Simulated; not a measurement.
Results of a calculation; reference values are marked as such.
Task: The mean radii <r> (bohr) of the occupied orbitals of an atom or ion are listed with their occupations. Code: a radial shooting solver on a logarithmic mesh with Libxc functionals. Model: scalar-relativistic Kohn-Sham, PBE, spin-polarised, spherical densities, finite nucleus; Fermi nuclear charge, rms radius of each element as measured or else 0.836 A^(1/3) + 0.57 fm.

| orbital | occ. | <r> |
|---|---|---|
| 1s up | 1 | 0.01087 |
| 1s down | 1 | 0.01087 |
| 2s up | 1 | 0.04558 |
| 2s down | 1 | 0.04558 |
| 2p up | 3 | 0.04466 |
| 2p down | 3 | 0.04466 |
| 3s up | 1 | 0.1184 |
| 3s down | 1 | 0.1184 |
| 3p up | 3 | 0.1263 |
| 3p down | 3 | 0.1263 |
| 3d up | 5 | 0.1159 |
| 3d down | 5 | 0.1159 |
| 4s up | 1 | 0.2530 |
| 4s down | 1 | 0.2530 |
| 4p up | 3 | 0.2796 |
| 4p down | 3 | 0.2796 |
| 4d up | 5 | 0.2886 |
| 4d down | 5 | 0.2886 |
| 4f up | 7 | 0.2762 |
| 4f down | 7 | 0.2762 |
| 5s up | 1 | 0.5059 |
| 5s down | 1 | 0.5060 |
| 5p up | 3 | 0.5794 |
| 5p down | 3 | 0.5794 |
| 5d up | 5 | 0.6617 |
| 5d down | 5 | 0.6614 |
| 6s up | 1 | 1.084 |
| 6s down | 1 | 1.077 |
| 6p up | 3 | 1.374 |
| 6p down | 3 | 1.360 |
| 5f up | 7 | 0.8658 |
| 5f down | 7 | 0.8581 |
| 6d up | 4 | 2.206 |
| 7p up | 2 | 4.272 |

Name the element and its charge. Open shells, if any, are filled with parallel spins first.

Result: Z = 106, seaborgium, charge 0: Sg in [Rn] 5f14 6d4 7p2. The 1s radius gives Z: for a bare nucleus <r> = (2 gamma + 1)/(2Z) with gamma = sqrt(1 - (Z/c)^2), 0.0107 bohr for Z = 106, and screening makes it slightly larger (0.01087 here). The occupations add up to 106, and the charge is Z minus that.

Cost: the calculation behind this took 0.39 s on one thread (processor not recorded).
